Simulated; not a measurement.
The numbers below are computed, except where a source is named.
Minus the highest occupied eigenvalue as an estimate of the ionisation energy, Ga20+ to Ga30+. The LB94 potential has the -1/r tail that LDA and GGA lack but no energy functional. Level of theory: scalar-relativistic Kohn-Sham, LB94 model potential, spin-polarised, spherical densities, finite nucleus; open shells are filled with parallel spins first; Fermi nuclear charge, rms radius 3.9973 fm (a radial shooting solver on a logarithmic mesh with Libxc functionals).

species  configuration     HOMO  -e(HOMO) (eV)  <r> (bohr)  IE, NIST (eV)       kind
Ga20+         [Ne] 3s1    3s up         812.50       0.532         807.31  semi-emp.
Ga21+             [Ne]       2p         2000.1       0.187           2010  semi-emp.
Ga22+     [He] 2s2 2p5  2p down         2119.0       0.184           2129  semi-emp.
Ga23+     [He] 2s2 2p4  2p down         2238.6       0.181           2258  semi-emp.
Ga24+     [He] 2s2 2p3    2p up         2391.2       0.178           2391  semi-emp.
Ga25+     [He] 2s2 2p2    2p up         2518.9       0.175           2544  semi-emp.
Ga26+     [He] 2s2 2p1    2p up         2647.3       0.173           2683  semi-emp.
Ga27+         [He] 2s2       2s         2859.0       0.200           2868  semi-emp.
Ga28+         [He] 2s1    2s up         2980.7       0.198         2984.4     theory
Ga29+             [He]       1s        12644.9      0.0482        12696.6     theory
Ga30+              1s1    1s up        13174.1      0.0476        13239.5     theory

Reference values: NIST Atomic Spectra Database (exp. = measured, semi-emp. = semi-empirical, theory = theoretical value adopted there). Open shells are spherical and high-spin; term and fine-structure splittings are not resolved.

Time and hardware: 11 timed runs behind this needed 0.02 to 0.08 s of wall time each (median 0.06 s), on one thread (processor not recorded).
